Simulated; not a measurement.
CH₇N₂OY (`C[O][Y]([NH2])[NH2]`). Total charge 0; spin multiplicity 1. Y takes the def2 core potential. The structure was optimised at the PBE0-D4/def2-TZVP level. It is one conformer, not always the lowest.

```xyz
12

C    -0.192    1.572   -2.136
O    -0.086    0.754   -1.025
Y     0.055   -0.445    0.604
N    -1.500   -1.867    1.063
N     1.765   -0.321    1.912
H    -1.231    1.652   -2.482
H     0.164    2.589   -1.923
H     0.404    1.187   -2.975
H    -1.523   -2.508    1.849
H    -2.354   -2.037    0.544
H     1.931   -0.871    2.747
H     2.566    0.294    1.822
```

Problem. What is the dipole moment at r2SCAN/def2-TZVPP? (An estimate is asked.)

Solution. The program gave: 0.18 D, with components (0.01, -0.12, 0.14) D in this frame, pointing from negative to positive charge.

Problem. And with PBE, B3LYP, ωB97M-V? (Best estimate.)

Solution. Computed: PBE 0.18 D, B3LYP 0.14 D, ωB97M-V 0.12 D.

Problem. Give the Mulliken charges with r2SCAN, PBE, B3LYP in def2-TZVPP. (An estimate is asked.)

Solution. Computed: 
```json
{"atom": "C1", "r2SCAN": "0.05", "PBE": "-0.11", "B3LYP": "-0.08"}
{"atom": "O2", "r2SCAN": "-0.59", "PBE": "-0.50", "B3LYP": "-0.58"}
{"atom": "Y3", "r2SCAN": "1.12", "PBE": "0.95", "B3LYP": "1.09"}
{"atom": "N4", "r2SCAN": "-0.58", "PBE": "-0.51", "B3LYP": "-0.54"}
{"atom": "N5", "r2SCAN": "-0.58", "PBE": "-0.51", "B3LYP": "-0.54"}
{"atom": "H6", "r2SCAN": "0.04", "PBE": "0.08", "B3LYP": "0.08"}
{"atom": "H7", "r2SCAN": "0.04", "PBE": "0.08", "B3LYP": "0.08"}
{"atom": "H8", "r2SCAN": "0.03", "PBE": "0.08", "B3LYP": "0.08"}
{"atom": "H9", "r2SCAN": "0.12", "PBE": "0.11", "B3LYP": "0.10"}
{"atom": "H10", "r2SCAN": "0.12", "PBE": "0.11", "B3LYP": "0.10"}
{"atom": "H11", "r2SCAN": "0.12", "PBE": "0.11", "B3LYP": "0.10"}
{"atom": "H12", "r2SCAN": "0.12", "PBE": "0.11", "B3LYP": "0.10"}
```

B3LYP here is the variant with VWN-RPA as its local correlation; programs differ in this.

Wall-clock times of runs on this molecule (12 atoms): PBE0-D4/def2-TZVPP single point, 8.5 s; B97M-V/def2-TZVPP single point, 22 s; wB97M-V/def2-TZVPP single point, 37 s; PBE0-D4/def2-TZVP relaxation, 3.3 min; PBE0-D4/def2-TZVP vibrational analysis, 7 min. They ran on 4 threads of AMD EPYC. The hosts were shared with other jobs. The program was a development build.
